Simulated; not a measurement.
Mt, configuration [Rn] 5f14 6d6 7s2 7p1 (a chosen configuration; the ground configuration is not known).

Calculated with a radial shooting solver on a logarithmic mesh with Libxc functionals: scalar-relativistic Kohn-Sham, TASK exchange with Perdew-Wang LDA correlation, spin-polarised, spherical densities, finite nucleus; open shells are filled with parallel spins first (spin-orbit coupling, left out, can overturn this in heavy ions); meta-GGA in the generalised Kohn-Sham scheme; Fermi nuclear charge, rms radius 6.02 fm (estimated from 0.836 A^(1/3) + 0.57 fm).

Energy parts (eV):
part                       energy
total                 -1186227.05
kinetic                1534547.55
electron-nucleus      -3129559.45
Hartree                 426263.23
exchange-correlation    -17478.38

Orbitals (lengths in bohr, moments of r in powers of bohr; <r^-3> diverges for s and p1/2; r(max) is where P^2 peaks):
orbital,occ.,eigenvalue (eV),<r^-3>,<r^2>,r(max)
1s up,1,-178685.7,-,0.0001549,0.005669
1s down,1,-178685.7,-,0.0001549,0.005669
2s up,1,-35944.06,-,0.002260,0.03618
2s down,1,-35943.87,-,0.002260,0.03618
2p up,3,-27531.28,101800,0.002287,0.03305
2p down,3,-27531.11,101800,0.002287,0.03305
3s up,1,-9579.596,-,0.01465,0.1043
3s down,1,-9579.533,-,0.01465,0.1043
3p up,3,-7321.542,26510,0.01723,0.1119
3p down,3,-7321.481,26510,0.01723,0.1119
3d up,5,-5864.406,2418,0.01466,0.09256
3d down,5,-5864.283,2418,0.01466,0.09256
4s up,1,-2701.915,-,0.06563,0.2312
4s down,1,-2701.792,-,0.06563,0.2312
4p up,3,-1968.169,7624,0.08179,0.2565
4p down,3,-1968.058,7623,0.08179,0.2565
4d up,5,-1411.330,653.7,0.08823,0.2590
4d down,5,-1411.187,653.7,0.08822,0.2590
4f up,7,-881.7404,152.6,0.08049,0.2190
4f down,7,-881.5962,152.6,0.08048,0.2190
5s up,1,-683.7958,-,0.2574,0.4633
5s down,1,-683.4843,-,0.2575,0.4633
5p up,3,-441.4688,2122,0.3423,0.5273
5p down,3,-441.2069,2120,0.3424,0.5273
5d up,5,-240.6164,158.8,0.4451,0.5813
5d down,5,-240.3600,158.8,0.4446,0.5815
5f up,7,-55.4103,25.39,0.7092,0.6538
5f down,7,-54.7400,25.66,0.6963,0.6534
6s up,1,-120.9427,-,1.127,0.9341
6s down,1,-119.8588,-,1.112,0.9314
6p up,3,-58.0681,393.3,1.796,1.137
6p down,3,-55.5802,409.6,1.756,1.127
6d up,5,-10.5507,15.89,4.131,1.512
6d down,1,-6.6293,16.27,4.321,1.485
7s up,1,-12.4352,-,7.417,2.207
7s down,1,-9.2507,-,7.949,2.273
7p up,1,-2.3629,36.45,17.07,3.132

The highest occupied level is 7p up at -2.363 eV. Summed over all electrons, <r^2> = 90.10 bohr^2, which gives a Langevin (diamagnetic) susceptibility term of -71.4 x 10^-6 cm^3/mol.

Timing: the run behind this needed 0.5 s (wall time) on one thread (processor not recorded).
